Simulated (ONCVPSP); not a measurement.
**cerium (Ce): ONCV pseudisation with BLYP, fully relativistic reference atom.**

The input file (ONCVPSP 4.0.1):

```
# ATOM AND REFERENCE CONFIGURATION
# atsym  z   nc   nv     iexc    psfile
  Ce 58.00    8    6  -106131      upf
#
#   n    l    f
    1    0    2.00
    2    0    2.00
    2    1    6.00
    3    0    2.00
    3    1    6.00
    3    2   10.00
    4    0    2.00
    4    1    6.00
    4    2   10.00
    4    3    1.00
    5    0    2.00
    5    1    6.00
    5    2    1.00
    6    0    1.50
#
# PSEUDOPOTENTIAL AND OPTIMIZATION
# lmax
    3
#
#   l,   rc,      ep,       ncon, nbas, qcut
    0    2.20    0.00    4    8    7.20
    1    2.30    0.00    4    9    5.70
    2    1.20    0.00    3    7   15.50
    3    1.20    0.00    4    9   13.30
#
# LOCAL POTENTIAL
# lloc, lpopt,  rc(5),   dvloc0
    4    2    0.90    6.00
#
# VANDERBILT-KLEINMAN-BYLANDER PROJECTORs
# l, nproj, debl
    0    2    3.80
    1    2    3.60
    2    2    3.60
    3    2    3.30
#
# MODEL CORE CHARGE
# icmod, fcfact, rcfact
    0    0.00    0.00
#
# LOG DERIVATIVE ANALYSIS
# epsh1, epsh2, depsh
   -6.00    5.00    0.04
#
# OUTPUT GRID
# rlmax, drl
    6.00    0.01
#
# TEST CONFIGURATIONS
# ncnf
    4
# nvcnf
#   n    l    f
    6
    4    2   10.00
    4    3    1.00
    5    0    2.00
    5    1    6.00
    5    2    1.00
    6    0    2.00
#
    6
    4    2   10.00
    4    3    1.00
    5    0    2.00
    5    1    6.00
    5    2    1.00
    6    0    1.00
#
    6
    4    2   10.00
    4    3    1.00
    5    0    2.00
    5    1    6.00
    5    2    1.00
    6    0    0.00
#
    6
    4    2   10.00
    4    3    1.00
    5    0    2.00
    5    1    6.00
    5    2    0.00
    6    0    2.00
#
```

Command:

```bash
oncvpspr.x < Ce.dat > Ce.out
```

The program printed (shortened: citation, most of the input echo, consistency checks and plot data are left out):

```
ONCVPSP  (Optimized Norm-Conservinng Vanderbilt PSeudopotential)
relativistic version 4.0.1

#   n    l    f        energy (Ha)
    1    0    2.00    -1.4789383D+03
    2    0    2.00    -2.3678090D+02
    2    1    6.00    -2.0714788D+02    -2.2356721D+02
    3    0    2.00    -5.1052886D+01
    3    1    6.00    -4.2232254D+01    -4.5458090D+01
    3    2   10.00    -3.1755819D+01    -3.2448621D+01
    4    0    2.00    -1.0400818D+01
    4    1    6.00    -7.6296522D+00    -8.3237020D+00
    4    2   10.00    -4.0988335D+00    -4.2203680D+00
    4    3    1.00    -2.8802149D-01    -3.0023450D-01
    5    0    2.00    -1.5855122D+00
    5    1    6.00    -9.1667211D-01    -1.0182988D+00
    5    2    1.00    -2.0017190D-01    -2.0799321D-01
    6    0    1.50    -2.1868993D-01

Reference configufation results
  iterations    31
  all-electron total energy (Ha)   -8.86584513D+03

Begin loop to  construct optimized pseudo wave functions
and semi-local pseudopoentials for all angular momenta

Calculating optimized projector #   1

 for l=   0

    Fraction of norm inside rc  0.908108
    Optimizing pswf for qcut=   7.20 a_B^-1,  ecut=  25.92 Ha
    Residual kinetic energy error=  1.83D-08 Ha
 ERROR pspot:  first pseudo wave function has node,          program will stop
 ERROR pspot: try changing psp parameters for this l
```

The run stopped because the optimised pseudo-wave of the first projector has a node, so the radial equation cannot be inverted for a potential.

The run took about 0.42 s on one core of a shared server CPU.
